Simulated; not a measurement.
Reactions of `[SiH3]N[SiH3]`.

Program: an electronic-structure code. Geometries: PBE0-D4/def2-TZVP. ΔE: electronic, gas phase. CBS: MP2 limit from def2 TZ/QZ plus the TZ coupled-cluster correction, frozen cores. This one scheme is used for every species. Functionals use def2-TZVPP. B3LYP here is the variant with VWN-RPA as its local correlation; programs differ in this. def2 core potentials past Kr. For In, Se, Sn outer-core shells are correlated without core-valence functions, which leaves a few kJ/mol of doubt a bond. Scalar relativity is left out up to krypton. Each species was taken in one conformer, which may not be the lowest.

```csv
reaction,B3LYP-D4 (kcal/mol),r2SCAN-D4 (kcal/mol),CCSD/CBS(def2) (kcal/mol),CCSD(T)/CBS(def2) (kcal/mol)
`[SiH3]N[SiH3]` + `[OH][In]([OH])[SH]` → `[OH][In]([SH])[O][SiH3]` + `N[SiH3]`,-11.7,-11.8,-12.4,-12.2
`[SiH3]N[SiH3]` + `[SiH3]C1=CN1` → `[SiH3]C1=CN1[SiH3]` + `N[SiH3]`,6.0,6.2,7.8,7.1
`[SiH3]N[SiH3]` + `NB1B[SiH2]1` → `[SiH3]B1B[SiH2]1` + `NN[SiH3]`,78.9,76.5,77.5,76.1
`[SiH3]N[SiH3]` + `C[O][Al]([OH])[OH]` → `C[O][Al]([OH])[O][SiH3]` + `N[SiH3]`,-13.2,-13.1,-13.1,-12.6
`[SiH3]N[SiH3]` + `CCB(O)O` → `CCB(O)O[SiH3]` + `N[SiH3]`,-8.3,-7.8,-8.1,-7.8
`[SiH3]N[SiH3]` + `[CH3][SnH2][F]` → `C[SiH2]N[SiH3]` + `[F][SnH3]`,-3.3,-3.9,-1.9,-1.8
`[SiH3]N[SiH3]` + `NN` → `NN[SiH3]` + `N[SiH3]`,3.0,2.8,3.9,3.9
`[SiH3]N[SiH3]` + `C=C(N)OC` → `C=C([SiH3])OC` + `NN[SiH3]`,49.2,51.3,51.2,50.6
`[SiH3]N[SiH3]` + `C[SeH]` → `C[Se][SiH3]` + `N[SiH3]`,-0.9,-2.2,-1.1,-1.5
`[SiH3]N[SiH3]` + `F[SiH]([SiH3])Cl` → `F[SiH](Cl)[SiH2][SiH3]` + `N[SiH3]`,10.8,9.2,11.7,11.1
```

Largest T1 diagnostic: 0.016, for `[OH][In]([OH])[SH]`.

Wall-clock times of runs on species here (5 to 15 atoms): PBE0-D4/def2-TZVPP single point (23 runs), 0.6 to 22 s each on 2 to 4 threads, plus one NVIDIA H100 GPU for 2 of the runs; PBE0-D4/def2-TZVP vibrational analysis (19 runs), 9 s to 4.7 min each on 2 to 4 threads, plus one NVIDIA H100 GPU for one of the runs. They ran on various AMD EPYC, Arm Neoverse and Intel Xeon processors (where recorded). Some hosts and some GPUs were shared, and the program was a development build.
